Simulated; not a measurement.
The antimony ion Sb+, configuration [Kr] 4d10 5s2 5p2.

Method: Dirac Kohn-Sham, PBE, spin-unpolarised, spherical densities, point nucleus; open shells are shared between the two j in proportion to 2j + 1; speed of light set to 274.072 atomic units (2 times the physical value, a model run); computed with a radial shooting solver on a logarithmic mesh with Libxc functionals.

Energy parts (hartree):
total: -6354.96473
kinetic: 6433.65770
electron-nucleus: -15161.98658
Hartree: 2539.96065
exchange-correlation: -166.59650

Orbitals (lengths in bohr, moments of r in powers of bohr; r(90%) holds 90 % of the orbital's charge):
orbital	occ.	eigenvalue (hartree)	<r^4>	r(90%)	<r>	<1/r>
1s1/2	2	-1082.009	3.463e-06	0.0526	0.02948	51.36
2s1/2	2	-161.9712	0.0006151	0.196	0.1271	11.80
2p1/2	2	-151.7238	0.0004004	0.176	0.1081	11.80
2p3/2	4	-149.5565	0.0004167	0.177	0.1094	11.59
3s1/2	2	-31.93535	0.02667	0.500	0.3406	4.250
3p1/2	2	-27.69714	0.02579	0.497	0.3313	4.170
3p3/2	4	-27.29956	0.02661	0.501	0.3341	4.119
3d3/2	4	-19.52697	0.02228	0.479	0.3050	3.978
3d5/2	6	-19.43814	0.02251	0.481	0.3059	3.964
4s1/2	2	-5.46985	0.8306	1.18	0.8136	1.698
4p1/2	2	-4.03596	1.083	1.26	0.8571	1.589
4p3/2	4	-3.96269	1.119	1.27	0.8642	1.573
4d3/2	4	-1.59714	2.684	1.57	1.020	1.304
4d5/2	6	-1.58559	2.720	1.58	1.023	1.299
5s1/2	2	-0.72837	47.74	3.25	2.222	0.5794
5p1/2	0.666667	-0.44576	106.2	3.97	2.671	0.4771
5p3/2	1.33333	-0.43944	110.0	4.01	2.695	0.4723

The highest occupied level is 5p3/2 at -11.958 eV. The density falls to 0.001 e/bohr^3 at r = 4.31 bohr.

The run behind this took 0.14 s on one thread (processor not recorded).
